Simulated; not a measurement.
A set of 12 reactions (ligand exchange), with CCSD(T)/CBS values in kJ/mol:

```tsv
reaction	ΔE
`C[SiH2]Cl` + `C[SiH2]N` → `C[SiH2]N[SiH2]Cl` + CH₄	-76.8
`[OH][Hf]([OH])([OH])[Cl]` + H–F → `[OH][Hf]([OH])([F])[Cl]` + H₂O	-47.8
`C=C(C)B(C)F` + `CCO` → `CCOB(C)F` + `C=CC`	-132.9
`[ZnH][Br]` + `N=CO` → `O/C=[N]/[ZnH]` + HBr	133.7
`F[CH2][GeH2][GeH3]` + `NC=O` → `O=C[NH][GeH3]` + `F[CH2][GeH3]`	16.5
`C[S][AlH][GeH3]` + H–F → `[F][AlH][GeH3]` + CH₃SH	-67.4
`[SiH3]C1=C[SiH2]1` + `C[O][Ga]([OH])[Br]` → `C[O][Ga]([Br])[O][SiH3]` + `C1=C[SiH2]1`	-77.6
`B[SiH2]O` + H₂Te → `B[TeH]` + `O[SiH3]`	-109.2
`B[SiH](B)CF` + `C=C=CN` → `BNC=C=C` + `B[SiH2]CF`	-170.3
`[CH3][AlH][SH]` + CH₃NH₂ → `C[NH][AlH][SH]` + CH₄	-94.9
`FBBF` + `CNC` → `CN(C)BF` + `BF`	-188.8
`[AlH2][O]P` + `[NH2][ZnH]` → `P[NH][ZnH]` + `[OH][AlH2]`	2.9
```

Isolated molecules relaxed with PBE0-D4/def2-TZVP; ΔE leaves out vibrations. CBS: MP2 limit from def2 TZ/QZ plus the TZ coupled-cluster correction, frozen cores. This one scheme is used for every species. Functionals use def2-TZVPP. B3LYP here is the variant with VWN-RPA as its local correlation; programs differ in this. def2 core potentials past Kr. For Br, Ga, Ge, Hf, Te outer-core shells are correlated without core-valence functions, which leaves a few kJ/mol of doubt a bond. Scalar relativity is left out up to krypton. One conformer a species, not always the lowest.

**Question.** Give the mean, mean absolute and largest difference (level minus CCSD(T)/CBS, kJ/mol) for: PBE-D4, B3LYP-D4, ωB97X-V, ωB97M-V, B2PLYP, PBE, r2SCAN, PBE0, B3LYP, HF/def2-TZVPP, CCSD(T)/def2-TZVPP, HF/def2-QZVPP, SCS-MP2/def2-QZVPP, CCSD/CBS(def2). (Best estimate.)

**Answer.** Computed: 
| level | mean | mean absolute | largest |
| --- | --- | --- | --- |
| PBE-D4 | 4.6 | 7.8 | 16.4 |
| B3LYP-D4 | -0.9 | 3.6 | 6.7 |
| ωB97X-V | 0.6 | 3.6 | 11.1 |
| ωB97M-V | -0.1 | 2.7 | 6.9 |
| B2PLYP | -2.6 | 3.7 | -12.7 |
| PBE | 4.8 | 7.8 | 16.4 |
| r2SCAN | 0.1 | 3.3 | -7.9 |
| PBE0 | 4.4 | 5.5 | 11.8 |
| B3LYP | -0.6 | 5.9 | -18.4 |
| HF/def2-TZVPP | -2.1 | 11.5 | 28.9 |
| CCSD(T)/def2-TZVPP | -1.6 | 1.9 | -8.0 |
| HF/def2-QZVPP | -2.7 | 12.4 | 28.8 |
| SCS-MP2/def2-QZVPP | -3.7 | 3.9 | -7.4 |
| CCSD/CBS(def2) | 0.4 | 2.2 | 5.3 |

The largest T1 diagnostic in the set is 0.017, for `O/C=[N]/[ZnH]` (customary mark 0.02).

CCSD(T)/CBS is a level of theory with its own doubt, and the functionals carry their triple-zeta basis error, so these figures describe this set and don't rank the functionals.

Wall times of runs on species here (2 to 14 atoms): PBE-D4/def2-TZVPP single point (46 runs), 0.2 to 7 s each on 2 to 4 threads, plus one NVIDIA H100 GPU for 2 of the runs; wB97X-V/def2-TZVPP single point (46 runs), 0.4 to 21 s each on 2 to 4 threads, plus one NVIDIA H100 GPU for 2 of the runs; MP2/def2-QZVPP single point (30 runs), 3.9 to 47 s each on 2 to 4 threads, plus one NVIDIA H100 GPU for 4 of the runs; PBE0-D4/def2-TZVP vibrational analysis (40 runs), 0.8 s to 9.2 min each on 2 to 4 threads, plus one NVIDIA H100 GPU for one of the runs. They ran on various AMD EPYC, Arm Neoverse and Intel Xeon processors (where recorded). Some hosts and some GPUs were shared, and the program was a development build.
